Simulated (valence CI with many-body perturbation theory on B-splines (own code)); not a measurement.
Results of a calculation; reference values are marked as such.
## Sensitivity of CI+MBPT for Mt102+

Level of theory: configuration interaction combined with many-body perturbation theory (CI+MBPT): five valence electrons over a frozen Dirac-Fock core [He], a basis of 6 s, 6 p, 5 d, 3 f, 1 g functions for each j, with the one-electron correlation potential Σ1 (screened to all orders), the two-electron term Σ2, the three-electron term Σ3, Breit, model QED; selected single and double excitations, second order for the rest, scaled by the run's own slope (own B-spline code, finite nucleus).

The last digits are not significant, and no measured levels were compared; by estimate large intervals hold to a few tenths of a per cent, small ones and those within an open d or f shell to about a per cent. Among the levels kept, up to 2400 cm⁻¹ of a level comes from second order outside the variational space, and about a tenth of that is noise between levels of different J, which matters for small intervals.

The reference run has the lowest level (2s^2 2p1/2^2 2p3/2) J=3/2 and an ionisation energy of 38298.8 eV. Its largest variational space holds 10000 state functions.

Levels are named by their leading jj configuration (3d3/2^4 stands for four electrons in 3d with j = 3/2), which in mixed levels can hold well under half, so a name can repeat and another be missing. Letters in brackets count levels of one name in rising energy.

Changed runs:
A. averaging of valence orbitals over low configurations on → off
B. highest l in the core sums 6 → 4; Breit term on → off
C. highest l with Σ1, explicit Σ2 and valence Breit (higher l get mean screening factors) 3 → 1
D. highest l in the core sums 6 → 1 (bad on purpose)

Excitation energies of the reference run in eV, and shifts in cm⁻¹:

```tsv
Level	Reference	A	B	C	D
(2s^2 2p1/2 2p3/2^2) J=3/2	9554	+13	+968783	-2232	-205
(2s^2 2p1/2 2p3/2^2) J=5/2	9567	-25	+1241129	-1714	-109
(2s^2 2p1/2 2p3/2^2) J=1/2	9676	+49	+885029	-661	-481
(2s 2p1/2^2 2p3/2^2) J=5/2	10178	+205	+483352	+15	+723
(2s 2p1/2^2 2p3/2^2) J=1/2	10372	+268	+172902	+2434	+393
(2s 2p1/2^2 2p3/2^2) J=3/2	10375	+217	+325424	+1983	+722
(2s^2 2p1/2^2 3s) J=1/2	18205	-11	+131874	-2617	-706
(2s^2 2p1/2^2 3p1/2) J=1/2	18395	+44	-61798	-1879	-531
(2s^2 2p3/2^3) J=3/2	19292	+29	+1824427	-2203	-895
(2s 2p1/2 2p3/2^3) J=3/2 [a]	19810	+218	+1239326	-1663	+406
(2s 2p1/2 2p3/2^3) J=5/2	19847	+209	+1578188	-508	+476
(2s 2p1/2 2p3/2^3) J=3/2 [b]	19990	+214	+1371986	+89	+464
Ionisation energy (eV)	38298.8	+0.0011	+39.1	-0.41	-0.083
```

Timing: 5 timed runs behind this needed 7.2 to 9.2 s of wall time each (median 8.5 s), on one thread of Arm Neoverse V1. The hosts were shared with other jobs, which can slow a run.
